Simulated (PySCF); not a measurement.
The PySCF input:
```python
from pyscf import gto, scf, solvent

mol = gto.Mole()
mol.atom = '''
    Si    0.01731405    0.01588450    1.20721761
    Br    0.95367080   -1.44993136   -0.23613453
    Br   -0.96059642    1.44357756   -0.24675252
'''
mol.basis = 'cc-pvdz'
mol.verbose = 4
mol.build()

mf = scf.RHF(mol)
mf = mf.PCM()
mf.with_solvent.method = 'IEF-PCM'
mf.with_solvent.eps = 19.264
mf.with_solvent.r_probe = 0.5
mf.kernel()
mf.analyze()
```

Task: What does this run give for the number of basis functions, HOMO-LUMO gap, HOMO energy, total energy?

Result: 
```
Quantity                          Result
-------------------------  -------------
number of basis functions             72
HOMO-LUMO gap                    9.97 eV
HOMO energy                     -9.88 eV
total energy               -5433.7694 Eh
```
